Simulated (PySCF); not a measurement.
# Mayer bond orders and bond lengths

C4H8FN3Si.
Atom-mapped SMILES: `[CH3:1][NH:2][SiH2:3][n:4]1[cH:5][n:6][cH:7][c:8]1[F:9]` (hydrogens: H10, H11, H12 on C1; H13 on N2; H14, H15 on Si3; H16 on C5; H17 on C7)

Structure used (GFN2-xTB), in Å, numbered top down from 1:
```xyz
17
C4H8FN3Si angstrom
C      2.948    0.301   -0.405
N      1.515    0.353   -0.241
Si     0.640   -0.692    0.788
N     -1.038   -0.221    0.533
C     -1.777   -0.305   -0.609
N     -3.004    0.091   -0.461
C     -3.122    0.464    0.847
C     -1.920    0.269    1.448
F     -1.534    0.480    2.710
H      3.391   -0.095    0.504
H      3.245   -0.343   -1.239
H      3.345    1.302   -0.581
H      1.055    0.792   -1.026
H      0.980   -0.423    2.178
H      0.669   -2.128    0.472
H     -1.361   -0.670   -1.526
H     -4.041    0.837    1.249
```

Bond orders from the PBE0/pcSseg-1 density (PySCF). Isolated species at its GFN2-xTB geometry (one conformer only).

(1) Where do the orders between heavy atoms depart from those drawn in the SMILES?

(2) Set the Mayer orders of the bonds beside their lengths.

Answers

(1) The largest departure is 0.385, at N4–C5 (drawn aromatic, 1.115), counting aromatic bonds as 1.5. Drawn single, order below 0.88: Si3–N4 (0.763). The bonds drawn aromatic range from 1.11 to 1.67.

(2) 
```
   bond  drawn as  length (Å)  Mayer order
  C1–N2    single       1.444        0.961
 N2–Si3    single       1.708        1.056
 Si3–N4    single       1.761        0.763
  N4–C5  aromatic       1.363        1.115
  C5–N6  aromatic       1.297        1.674
  N6–C7  aromatic       1.365        1.284
  C7–C8  aromatic       1.358        1.559
  C8–F9    single       1.336        0.982
  C8–N4  aromatic       1.362        1.128
 C1–H10    single       1.087        0.966
 C1–H11    single       1.094        0.965
 C1–H12    single       1.091        0.969
 N2–H13    single       1.010        0.926
Si3–H14    single       1.457        0.924
Si3–H15    single       1.471        0.896
 C5–H16    single       1.071        0.969
 C7–H17    single       1.070        0.975
```

By pair of heavy elements: C–N: lowest C1–N2 (0.961, 1.444 Å), highest C5–N6 (1.674, 1.297 Å); in 1 of the 10 pairs the longer bond (by over 0.003 Å) has the higher order (by 0.02 or more). N–Si: lowest Si3–N4 (0.763, 1.761 Å), highest N2–Si3 (1.056, 1.708 Å).

Question: Sum the orders of all bonds at each heavy atom with more than one neighbour and set the sums beside the valence in the SMILES.

Answer: C1 3.861 (drawn 4), N2 2.943 (drawn 3), Si3 3.639 (drawn 4), N4 3.006 (drawn 3), C5 3.758 (drawn 4), N6 2.958 (drawn 3), C7 3.818 (drawn 4), C8 3.669 (drawn 4). Orders between atoms that aren't bonded are not in these sums.

For a closed shell the Mayer order of atoms A and B is Σ (PS)μν (PS)νμ over the basis functions μ on A and ν on B, with P the density and S the overlap matrix.

The run behind these numbers computed NMR shieldings as well. Hardware: Arm Neoverse V1, one thread, on a shared host. Cost: 33 s of wall time, 0.88 GiB resident at most.
